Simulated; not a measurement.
Results of a calculation; reference values are marked as such.
Dispersion coefficients C6 (hartree bohr^6) between ground-configuration atoms and ions, from the Casimir-Polder integral (3/pi) of alpha_A(iw) alpha_B(iw). Level of theory: scalar-relativistic Kohn-Sham, LB94 model potential, spin-polarised, spherical densities, finite nucleus; open shells are filled with parallel spins first (spin-orbit coupling, left out, can overturn this in heavy ions); Fermi nuclear charge, rms radius of each element as measured or else 0.836 A^(1/3) + 0.57 fm (a radial shooting solver on a logarithmic mesh with Libxc functionals). Response by self-consistent Sternheimer equations with the Hartree and adiabatic LDA kernel, the relativistic mass of each level held fixed and spin-orbit coupling left out. For heavy and open-shell atoms this level of theory can miss by tens of per cent.

\begin{tabular}{lrrrrrrr}
C6 & Hf & Bh & P+ & Fm & Hg+ & Pa & In+ \\ \hline
Hf & 882.5 &  &  &  &  &  &  \\
Bh & 669.6 & 540.3 &  &  &  &  &  \\
P+ & 241.9 & 198.2 & 73.51 &  &  &  &  \\
Fm & 930.3 & 705.7 & 254.1 & 982.0 &  &  &  \\
Hg+ & 293.0 & 248.9 & 91.71 & 310.0 & 120.5 &  &  \\
Pa & 1307 & 974.1 & 349.6 & 1380 & 420.9 & 1949 &  \\
In+ & 317.6 & 261.0 & 95.85 & 335.1 & 122.4 & 459.8 & 126.9 \\
\end{tabular}

Static polarisabilities (bohr^3): Hf ([Xe] 4f14 5d2 6s2) 74.10, Bh ([Rn] 5f14 6d5 7s2) 44.03, P+ ([Ne] 3s2 3p2) 14.34, Fm ([Rn] 5f12 7s2) 79.57, Hg+ ([Xe] 4f14 5d10 6s1) 16.21, Pa ([Rn] 5f2 6d1 7s2) 121.9, In+ ([Kr] 4d10 5s2) 19.48. The combination rule 2 Ca Cb / ((alpha_b/alpha_a) Ca + (alpha_a/alpha_b) Cb) gives 957.6 for Pa-Bh, against 974.1 from the integral.

Cost: 7 timed runs behind this took 0.52 to 2.9 s of wall time each (median 2.1 s), on one thread (processor not recorded).
